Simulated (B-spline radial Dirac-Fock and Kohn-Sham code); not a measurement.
## K-line shifts caused by a second vacancy in Ds⁷³⁺

System: Ds⁷³⁺ in the configuration [Kr] 4d1 (predicted ground configuration).

Model: Dirac-Fock energy differences between relaxed states, corrected for Breit and QED terms. Program: a radial finite-basis atomic code. Each two-hole energy is an average over J within one jj subconfiguration, not an observable level; in light atoms, where LS coupling holds, the j-resolved values are not observed lines, and for a K spectator the Kα1 hypersatellite is nearly forbidden. Correlation energy is missing from these numbers.

Lines without a spectator: Kα2 (K-L2) 145961.0 eV, Kα1 (K-L3) 155637.7 eV, Kβ3 (K-M2) 172508.4 eV, Kβ1 (K-M3) 174935.3 eV. Shifts in eV with one spectator hole (a dash: not computed, or left out as unreliable):

```
spectator hole      Kα2      Kα1      Kβ3      Kβ1
        K (1s)  +2001.6  +2405.0  +2685.2  +2787.0
    L2 (2p1/2)   +324.2   +523.2        –   +810.0
    L3 (2p3/2)   +119.8   +176.2   +380.2        –
    M2 (3p1/2)        –   +100.0   +152.1   +187.0
    M3 (3p3/2)   +24.60        –    +85.2    +97.3
    M4 (3d3/2)    +5.88    +7.72        –        –
    M5 (3d5/2)    -0.70    +8.38        –        –
```
